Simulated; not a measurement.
The gradient vanishes at this geometry of CH4B2 (point group Cs).

```xyz
7

B      0.8494    -0.1306     0.0078
B      1.7609     1.3773     0.0853
C     -0.7071    -0.0753    -0.0142
H      1.4378    -1.1879    -0.0274
H     -1.0397     0.5623    -0.8569
H     -1.2346    -1.0357    -0.0628
H     -1.0666     0.4898     0.8683
```
Charge 0, spin multiplicity 1.

Question: Is this stationary point a minimum or a saddle point for PBE-D3(BJ)/def2-TZVP, restricted? Give the evidence from the Hessian.

Answer: First-order saddle, 205i cm⁻¹. Harmonic wavenumbers (cm⁻¹): 205i, 149, 159, 686, 705, 747 (the lowest ones). The lowest imaginary mode moves mainly H4, H7, H5. Stepping along it and relaxing lowers the energy by 0.44 kcal/mol: the bonds are kept (that point against this one: another conformation, B–B–C–H torsions 19/95/152° against 56/180°), and the point group is then C1 (minimum). The finite-difference Hessian keeps the D3 coordination weights fixed. Another start of this set ends 95.2 kcal/mol lower than the final point (bonds 1 B–B, 2 B–C, 4 B–H, 1 C–H; C2v).
